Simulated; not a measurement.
## One step, several reactants

Four-centre ligand exchange: in every member these bonds form or tighten: B–Si, H–O; these break or loosen: B–O, H–Si. Only the spectator groups change.

Gas-phase electronic energies, without zero-point energy, by CCSD(T) at an estimated basis limit (MP2 extrapolated from triple and quadruple zeta, plus CCSD(T) − MP2 in triple zeta); the program, def2-TZVPP and QZVPP, frozen cores, on PBE0-D4/def2-TZVP structures. Extrapolation: Hartree–Fock as exp(−7.88 √X), correlation as X^−2.97. All energies, in kJ/mol, count from the separated reactants, without counterpoise correction; the start and end structures are the complexes reached by relaxing down from the saddle, and deeper ones may exist. Brackets give SMILES, or, where every atom is bracketed, only which atoms are joined. Steps whose reference was doubtful or whose search ended elsewhere are left out.

| reactants | products | start structure | saddle | end structure | saddle by PBE0-D4/TZ |
| --- | --- | --- | --- | --- | --- |
| BHOF₂ ([OH][B]([F])[F]) + SiH₄ | BSiH₃F₂ ([F][B]([F])[SiH3]) + H₂O | -5.4 | 252.0 | 127.1 | 221.5 |
| BHCl₂O ([OH][B]([Cl])[Cl]) + SiH₄ | BSiH₃Cl₂ ([SiH3][B]([Cl])[Cl]) + H₂O, still joined by a dative B–O bond | -7.1 | 232.0 | 103.4 | 206.5 |
| BH₃O₃ ([OH][B]([OH])[OH]) + SiH₄ | BSiH₅O₂ ([OH][B]([OH])[SiH3]) + H₂O | -9.4 | ? | 122.8 | 246.4 |
| CH₅BO ([BH2][O][CH3]) + SiH₄ | BSiH₅ ([BH2][SiH3]) + CH₄O ([CH3][OH]), still joined by a dative B–O bond | -5.8 | 197.3 | 85.9 | 167.0 |

(1) What is the height of the saddle for BH₃O₃ ([OH][B]([OH])[OH]) + SiH₄? (Judge from chemistry; the value comes from the calculation.)

(2) How do the PBE0-D4 saddles lie against the coupled-cluster estimate?

T1 diagnostic: at most 0.014.

For scale, one of the runs: CCSD(T)/def2-TZVPP, 264 basis functions, launched by `dft run in.yaml --threads 8 --pin off --events-out ev --progress --plain --max-ram 19148MiB`. Time: 61 s of wall clock on 8 CPU threads of an Intel Xeon Platinum 8488C; the host was shared. Peak host memory: 6.8 GiB.

Answers

(1) The calculation gives: 278.3 kJ/mol relative to the separated reactants, the highest of the series; above its start structure the barrier is 278.3 − (-9.4) ≈ 287.7 kJ/mol.

(2) All lower, by 25.5 to 31.9 kJ/mol.
